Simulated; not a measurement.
Dispersion coefficients C6 (hartree bohr^6) between ground-configuration atoms and ions, from the Casimir-Polder integral (3/pi) of alpha_A(iw) alpha_B(iw). Method: non-relativistic Kohn-Sham, LDA (Slater exchange, Perdew-Wang correlation), spin-unpolarised, spherical densities, point nucleus; computed with a radial shooting solver on a logarithmic mesh with Libxc functionals. Response by self-consistent Sternheimer equations with the Hartree and adiabatic LDA kernel. For heavy and open-shell atoms this level of theory can miss by tens of per cent.

C6       Cd    In+   Sn2+   Sb3+   Te4+    I5+   Xe6+   Cs7+   Ba8+
Cd    481.0
In+   290.8  181.4
Sn2+  203.0  129.0  92.87
Sb3+  152.1  97.98  71.13  54.82
Te4+  119.1  77.49  56.63  43.86  35.23
I5+   96.05  63.03  46.31  36.02  29.02  23.97
Xe6+  79.22  52.35  38.64  30.16  24.37  20.17  17.01
Cs7+  66.49  44.20  32.76  25.64  20.77  17.23  14.55  12.47
Ba8+  56.58  37.81  28.12  22.07  17.91  14.89  12.60  10.81  9.376

Static polarisabilities (bohr^3): Cd ([Kr] 4d10 5s2) 52.80, In+ ([Kr] 4d10 5s2) 26.33, Sn2+ ([Kr] 4d10 5s2) 16.55, Sb3+ ([Kr] 4d10 5s2) 11.56, Te4+ ([Kr] 4d10 5s2) 8.583, I5+ ([Kr] 4d10 5s2) 6.641, Xe6+ ([Kr] 4d10 5s2) 5.293, Cs7+ ([Kr] 4d10 5s2) 4.315, Ba8+ ([Kr] 4d10 5s2) 3.582. The combination rule 2 Ca Cb / ((alpha_b/alpha_a) Ca + (alpha_a/alpha_b) Cb) gives 148.2 for Sb3+-Cd, against 152.1 from the integral.

Cost: 9 timed runs behind this took 0.57 to 0.65 s of wall time each (median 0.58 s), on one thread (processor not recorded).
